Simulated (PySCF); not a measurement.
# Static response to an electric field

m-diethylbenzene, C₁₀H₁₄.
Cartesian coordinates in Å at the PBE0-D3(BJ)/def2-SVP level; atoms count from 1:
```xyz
24
C10H14 angstrom
C     -3.4061   -0.5089   -0.7024
C     -2.5139   -0.7549    0.5116
C     -1.2427    0.0512    0.4678
C     -1.1835    1.3349    1.0214
C     -0.0197    2.0941    0.9255
C      1.1004    1.5803    0.2760
C      1.0717    0.2997   -0.2866
C      2.2945   -0.2884   -0.9395
C      3.1481   -1.0975    0.0337
C     -0.1070   -0.4454   -0.1793
H     -2.8812   -0.7649   -1.6356
H     -4.3260   -1.1118   -0.6524
H     -3.6965    0.5509   -0.7697
H     -2.2649   -1.8268    0.5742
H     -3.0693   -0.5113    1.4319
H     -2.0606    1.7418    1.5328
H      0.0152    3.0957    1.3617
H      2.0123    2.1798    0.2029
H      1.9872   -0.9306   -1.7811
H      2.9009    0.5228   -1.3740
H      4.0329   -1.5214   -0.4661
H      2.5713   -1.9289    0.4674
H      3.4960   -0.4695    0.8682
H     -0.1423   -1.4491   -0.6167
```

Level: PBE0/def2-SVPD (PySCF), static field, nuclei fixed, core orbitals frozen in the response. The polarisability tensor in these axes (au):

```
x   146.45   3.15  -9.39
y     3.15 117.66  13.26
z    -9.39  13.26  93.70
```

Task: What are the eigenvalues, a third of the trace, and Δα (Δα² = ½Σ(αi − αj)² over the three pairs)?

Result: Principal values 86.20, 123.52 and 148.10 au; mean 119.27 au = 17.67 Å³ = 19.67 × 10⁻⁴⁰ C²·m²/J; Δα = 53.98 au (45 % of the mean).

Task: What is the dipole moment, and where does it point?

Result: (-0.01, -0.33, -0.14) D, 0.36 D in size, pointing from the negative to the positive side. Measured along this direction, the outermost atoms are H17 at the negative end and H24, H14, H19, H22 and 1 more at the positive end.

Task: Give the eigenvalues of the traceless quadrupole moment Θ = ½Σq(3rr − r²1), origin at the centre of nuclear charge.

Result: -7.83, 3.01, 4.82 D·Å. The values depend on the origin, since the dipole doesn't vanish. The electronic extent ⟨r²⟩ about the same centre is 1844 bohr², a root-mean-square distance of 2.64 Å for the 74 electrons.

Task: In TDDFT the mean static polarisability is Σ f/ω² over all singlet excitations (ω in hartree). How much of it do the 10 lowest give? Their energies (eV) and oscillator strengths: 5.29, 0.0026; 5.92, 0.0175; 6.57, 0.1146; 6.62, 0.5663; 6.78, 0.3170; 6.88, 0.2463; 7.11, 0.0277; 7.19, 0.0038; 7.32, 0.0082; 7.34, 0.0212.

Result: They add up to 21.79 au, 18.3 % of the 119.27 au; the largest single term is 9.56 au, from the state at 6.62 eV. Terms in order: 0.07, 0.37, 1.96, 9.56, 5.11, 3.86, 0.41, 0.05, 0.11, 0.29 au. Higher excitations give the rest. The strengths listed sum to 1.325.

Task: Directions of the eigenvectors, and the extent of the frame along each?

Result: Largest value along (0.99, 0.03, -0.16), where the nuclei span 8.20 Å; middle along (0.04, 0.92, 0.40), 4.96 Å; least along (0.16, -0.40, 0.90), 3.24 Å. The response follows the extents in order.

Task: Find the Langevin capture rate constant for H3O+ (19.018 u) meeting this molecule (134.110 u), k = 2.342 × 10⁻⁹ cm³/s × √(α in Å³ / reduced mass in u).

Result: The reduced mass is 16.66 u, so k = 2.41 × 10⁻⁹ cm³/s. The formula leaves out the permanent dipole, which adds to the capture rate.

One conformer (not necessarily the lowest) at the PBE0-D3(BJ)/def2-SVP geometry, without solvent, vibrations or thermal averaging.

These values come from a run that also computed excited states and ΔSCF ions. Hardware: one thread of an x86-64 server (shared host). Cost: 5.4 min of wall time.
